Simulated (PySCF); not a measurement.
This PySCF input asks for the NMR shieldings of CF3C(O)NHCH3, C₃H₄F₃NO; the geometry comes from PBE0-D3(BJ)/def2-TZVP.

```python
import basis_set_exchange as bse
import numpy as np
from pyscf import gto, dft
from pyscf.prop import nmr

atoms = """
C    -1.918101    0.105563    0.077540
N    -0.506119    0.390517    0.135673
C     0.418120   -0.529116   -0.181607
O     0.213870   -1.663667   -0.539429
C     1.878255   -0.036903   -0.054722
F     2.527173   -0.754995    0.855241
F     1.958266    1.255044    0.316145
F     2.506722   -0.160475   -1.216924
H    -2.413978    0.737857   -0.662212
H    -2.036329   -0.937217   -0.210921
H    -2.385193    0.262554    1.051842
H    -0.193723    1.303876    0.416260
"""
names = dict.fromkeys(["C", "N", "O", "F", "H"], "pcSseg-2")
basis = {el: gto.basis.parse(bse.get_basis(n, elements=[el], fmt="nwchem")) for el, n in names.items()}
mol = gto.M(atom=atoms, basis=basis, charge=0, verbose=0)
mf = dft.RKS(mol, xc="GGA_XC_KT3")
mf.grids.level = 2
mf.grids.alignment = dft.numint.BLKSIZE   # the property module wants whole blocks of grid points
mf.conv_tol = 1e-9
mf.kernel()

calc = nmr.RKS(mf)   # GIAO
sigma = calc.kernel()   # uncoupled for a functional without exact exchange
for i, s in enumerate(sigma):   # ppm
    w = np.linalg.eigvalsh((s + s.T) / 2)
    print("%2d %-2s iso %8.1f  s11 %8.1f  s22 %8.1f  s33 %8.1f" % (i, mol.atom_pure_symbol(i), w.mean(), *w))
```

**Question.** Give the expected output.

**Answer.** 
```
 0 C  iso    156.8  s11    127.3  s22    158.4  s33    184.8
 1 N  iso    145.3  s11     53.5  s22    181.5  s33    200.8
 2 C  iso     29.1  s11    -59.7  s22     66.8  s33     80.2
 3 O  iso    -25.0  s11   -280.2  s22   -158.3  s33    363.6
 4 C  iso     57.0  s11     40.8  s22     57.5  s33     72.6
 5 F  iso    247.4  s11    173.2  s22    237.0  s33    332.2
 6 F  iso    260.3  s11    178.1  s22    256.3  s33    346.4
 7 F  iso    248.5  s11    174.8  s22    239.1  s33    331.5
 8 H  iso     29.2  s11     24.1  s22     27.4  s33     36.1
 9 H  iso     27.4  s11     23.2  s22     27.8  s33     31.1
10 H  iso     29.2  s11     24.1  s22     27.4  s33     36.0
11 H  iso     25.8  s11     18.4  s22     28.5  s33     30.4
```

These numbers come from an equivalent density-fitted implementation of the same equations, which agrees with the script to about 0.01 ppm for H and up to a few tenths of a ppm for heavy atoms, so last digits may differ.

**Question.** Turn these shieldings into chemical shifts. δ = σ(ref) − σ, references computed at the same level: $^{13}$C (σ = 183.24 ppm) and $^{1}$H (σ = 31.63 ppm) vs TMS; $^{15}$N (σ = 261.05 ppm) vs NH3; $^{17}$O (σ = 325.30 ppm) vs H2O; $^{19}$F (σ = 145.48 ppm) against CFCl3.

**Answer.** Averaging equivalent atoms: C 2: 154.1; C 4: 126.3; C 0: 26.4; N 1: 115.8; O 3: 350.3; F 5/6/7: -106.6; H 11: 5.85; H 8/9/10: 3.04 ppm. Unscaled 19F shifts against computed CFCl3 carry errors that often reach 10 to 50 ppm. Unscaled 17O shifts of doubly bonded oxygen tend to come out too high, by tens of ppm or more. Experimental scales use liquid or dissolved standards, which lie at an offset from isolated NH3 (liquid NH3: subtract about 20 ppm) and H2O (liquid H2O: subtract about 36 ppm).

Size and cost of the density-fitted run: 344 basis functions, 60 s wall time on 1 thread of an Arm Neoverse V2, shared host; peak memory 1.2 GiB.
